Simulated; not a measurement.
Reactions of C3H10Si2 (`C=C[SiH2][SiH2]C`).

Isolated molecules relaxed with PBE0-D4/def2-TZVP; ΔE leaves out vibrations. CCSD(T)/CBS adds triple-zeta CCSD(T) − MP2 to the extrapolated MP2 energy (def2 sets, frozen cores). This one scheme is used for every species. Functionals use def2-TZVPP. One conformer a species, not always the lowest.

| reaction | PBE0-D4 (kJ/mol) | ωB97X-V (kJ/mol) | CCSD/CBS(def2) (kJ/mol) | B2PLYP (kJ/mol) |
| --- | --- | --- | --- | --- |
| `C=C[SiH2][SiH2]C` + NH₃ → `C=C[SiH2]N` + `C[SiH3]` | -37 | -50 | -52 | -55 |
| `C=C[SiH2][SiH2]C` + H₂O → `C[SiH2][SiH2]O` + `C=C` | -70 | -80 | -78 | -84 |
| `C=C[SiH2][SiH2]C` → `C[SiH]1C[SiH2]C1` | -122 | -119 | -112 | -104 |
| `C=C[SiH2][SiH2]C` + `N[SiH](Cl)Cl` → `C=C[SiH2]N[SiH](Cl)Cl` + `C[SiH3]` | -51 | -63 | -66 | -63 |
| `C=C[SiH2][SiH2]C` + H–F → `C=C[SiH2][SiH2]F` + CH₄ | -120 | -132 | -130 | -138 |
| `C=C[SiH2][SiH2]C` → `[SiH3]CC1C[SiH2]1` | 73 | 72 | 83 | 85 |
| `C=C[SiH2][SiH2]C` + H₂ → `C=C[SiH2][SiH3]` + CH₄ | -30 | -32 | -34 | -37 |
| `C=C[SiH2][SiH2]C` + H₂ → `C[SiH3]` + `C=C[SiH3]` | -12 | -23 | -26 | -30 |
| `C=C[SiH2][SiH2]C` + H₂S → `C[SiH2][SiH2]S` + `C=C` | -61 | -59 | -59 | -59 |
| `C=C[SiH2][SiH2]C` + H₂S → `C=C[SiH2][SiH2]S` + CH₄ | -71 | -67 | -67 | -67 |

Q: Give the CCSD(T)/CBS values in the same order. (Estimate.)

A: The calculation gave: -48, -74, -113, -65, -127, 81, -29, -20, -59, -69 kJ/mol.

Largest T1 diagnostic: 0.013, for `C=C[SiH2][SiH3]`.

Wall-clock times of runs on species here (2 to 15 atoms): PBE0-D4/def2-TZVPP single point (20 runs), 0.05 to 6.5 s each on 2 to 4 threads, plus one NVIDIA H100 GPU for one of the runs; PBE0-D4/def2-TZVP vibrational analysis (16 runs), 0.15 s to 6 min each on 2 to 4 threads. They ran on various AMD EPYC, Arm Neoverse and Intel Xeon processors (where recorded). Some hosts and some GPUs were shared, so the times are rough. The program was a development build.
